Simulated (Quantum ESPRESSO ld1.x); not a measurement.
All-electron atom: Pa78+ in [Ne] 3s2 3p1. Method: scalar-relativistic Kohn-Sham, LDA (Slater exchange, VWN5 correlation), spin-unpolarised, spherical densities, point nucleus; computed with ld1.x of Quantum ESPRESSO 7.5.

Normalised radial functions P(r) = r R(r), r in bohr:

r,2s,3p,3d
0.001237,1.3160,0.0316,0.0002
0.00156,1.5092,0.0457,0.0004
0.001968,1.7133,0.0662,0.0007
0.002482,1.9195,0.0955,0.0013
0.00313,2.1135,0.1374,0.0024
0.003947,2.2737,0.1968,0.0045
0.004977,2.3694,0.2797,0.0082
0.006277,2.3602,0.3936,0.0150
0.007916,2.1969,0.5465,0.0274
0.009983,1.8267,0.7445,0.0495
0.01259,1.2040,0.9887,0.0884
0.01588,0.3096,1.2685,0.1553
0.02002,-0.8228,1.5521,0.2671
0.02525,-2.0796,1.7770,0.4465
0.03185,-3.2563,1.8439,0.7201
0.04016,-4.0849,1.6278,1.1095
0.05065,-4.3198,1.0182,1.6135
0.06387,-3.8668,-0.0028,2.1818
0.07991,-2.9198,-1.2260,2.6771
0.1008,-1.7683,-2.3749,2.9557
0.1271,-0.8269,-2.9504,2.8244
0.1603,-0.2812,-2.7008,2.2484
0.2021,-0.0643,-1.8309,1.4208
0.2549,-0.0089,-0.8845,0.6706
0.3215,-0.0007,-0.2850,0.2191
0.4054,0.0000,-0.0559,0.0450
0.5113,0.0000,-0.0059,0.0051
0.6448,0.0000,-0.0003,0.0003
0.8131,0.0000,0.0000,0.0000

2s: eigenvalue -28233 eV, 1 radial node at r = 0.0170 bohr, <r> = 0.0576 bohr, 90 % of the charge inside 0.0898 bohr. 3p: eigenvalue -10474.5 eV, 1 radial node at r = 0.0638 bohr, <r> = 0.140 bohr, 90 % of the charge inside 0.208 bohr. 3d (empty): eigenvalue -9805.5 eV, 0 radial nodes, <r> = 0.125 bohr, 90 % of the charge inside 0.189 bohr.

Time and hardware: the run behind this took 1.4 s (wall time) on one thread (processor not recorded).
